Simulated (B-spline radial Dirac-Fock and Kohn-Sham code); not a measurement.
**Es: input and output of one calculation**

ΔSCF core binding energies without Breit or QED terms, calculated with an atomic code on a B-spline grid. Keys: rel is the Hamiltonian (dirac, or spin-free x2c and nr, where L3 and M5 stand for the whole 2p and 3d shells), method is hf or an exchange,correlation pair (spin-unpolarised, also for the hole states), nuc the nuclear model, radius_factor scales its radius, rmax is the box in bohr, h the logarithmic mesh step, order the B-spline order, points the quadrature points per cell, c_factor scales the speed of light, and damp, ndamp, maxit and tol steer the iteration. The run stops when the commutator error falls below 10·tol·max(1, Z/10), or the numerical noise floor, and the energy has settled to about 1e-8 Ha; the virial ratio is −V/T.

Input (task.json):

```json
{"items": [{"Z": 99, "q": 0, "cfg": [[1, 0, 2], [2, 0, 2], [2, 1, 6], [3, 0, 2], [3, 1, 6], [3, 2, 10], [4, 0, 2], [4, 1, 6], [4, 2, 10], [4, 3, 14], [5, 0, 2], [5, 1, 6], [5, 2, 10], [5, 3, 11], [6, 0, 2], [6, 1, 6], [7, 0, 2]], "A": 252, "rrms": 5.8505, "do": "settings", "holes": ["K", "L3", "M5"],
  "settings": [{"rel": "dirac", "method": "hf", "nuc": "fermi", "radius_factor": 1.0, "rmax": 45.0, "h": 0.22, "order": 8, "points": 10, "c_factor": 1.0, "maxit": 60, "damp": 0.5, "ndamp": 3, "tol": 1e-08}]}]}
```

Command: `python xray2_run.py task.json out`

Ground-state iterations:

```
iter   energy (Ha)        error
   1   -33949.96752961  3.72e+00
   2   -33952.21473964  2.19e-01
   3   -33952.74157887  7.29e-02
   4   -33952.76550711  3.23e-02
   5   -33952.76733469  7.11e-03
   6   -33952.76761148  2.57e-03
   7   -33952.76778619  9.81e-04
   8   -33952.76782281  9.12e-05
   9   -33952.76782397  2.11e-05
  10   -33952.76782404  7.46e-06
  11   -33952.76782405  3.22e-07
```

The ground state converged in 11 iterations, with total energy -33952.76782 Ha, virial ratio 1.78305 and highest orbital energy -5.48 eV. ΔSCF binding energies: K (1s) 139352.9 eV, L3 (2p3/2) 20461.9 eV, M5 (3d5/2) 4382.7 eV.
